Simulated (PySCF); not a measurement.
Highest occupied level (eV) of eight silicon and germanium compounds: PBE beside HF, computed with PySCF for isolated molecules in the bases named; differences from unrounded values. The eight are the first of their class met in an unordered collection, after screening for sound electronic states; none was chosen by its value. Each molecule has one DFT geometry for both levels.

```json
[
 {"molecule": "Se(NH2)(OSiH3) (H₅NOSeSi), SMILES [SiH3]O[Se]N", "basis": "def2-TZVP", "HF": "-9.46", "PBE": "-5.34", "difference": "4.13"},
 {"molecule": "C3H4FNSi, SMILES C(#N)/C=C\\[SiH2]F", "basis": "def2-TZVP", "HF": "-11.04", "PBE": "[?]", "difference": "[?]"},
 {"molecule": "C4H11FSi, SMILES [SiH2](CC(C)C)F", "basis": "def2-TZVP", "HF": "-11.71", "PBE": "[?]", "difference": "[?]"},
 {"molecule": "Si(F)(Cl)2(OMe) (CH3Cl2FOSi), SMILES CO[Si](F)(Cl)Cl", "basis": "def2-TZVP", "HF": "-12.92", "PBE": "[?]", "difference": "[?]"},
 {"molecule": "C₃H₄F₂Si, SMILES C([SiH3])#CC(F)F", "basis": "def2-TZVP", "HF": "-11.33", "PBE": "-7.39", "difference": "3.94"},
 {"molecule": "N-methyl-N-silylethenamine (C3H9NSi), SMILES C=CN(C)[SiH3]", "basis": "def2-TZVP", "HF": "-8.43", "PBE": "-4.87", "difference": "3.56"},
 {"molecule": "C₂H₄ClFOSi, SMILES CC(=O)[Si@@H](F)Cl", "basis": "def2-TZVP", "HF": "-11.10", "PBE": "-5.92", "difference": "5.18"},
 {"molecule": "Cl₂H₄OSi₂, SMILES Cl[SiH2]O[SiH2]Cl", "basis": "def2-TZVP", "HF": "-12.28", "PBE": "-7.56", "difference": "4.72"}
]
```

Q: What belongs in the gaps? (Estimate from the structure and the level; the computed values follow.)

A: 
- Si(F)(Cl)2(OMe) (CH3Cl2FOSi), SMILES CO[Si](F)(Cl)Cl, PBE: -7.58
- Si(F)(Cl)2(OMe) (CH3Cl2FOSi), SMILES CO[Si](F)(Cl)Cl, difference: 5.34
- C3H4FNSi, SMILES C(#N)/C=C\[SiH2]F, PBE: -7.50
- C3H4FNSi, SMILES C(#N)/C=C\[SiH2]F, difference: 3.54
- C4H11FSi, SMILES [SiH2](CC(C)C)F, PBE: -7.18
- C4H11FSi, SMILES [SiH2](CC(C)C)F, difference: 4.53

PBE lies below HF in 0 and above it in 8 of the eight; the mean signed difference is 4.37 and the largest 5.34 eV.
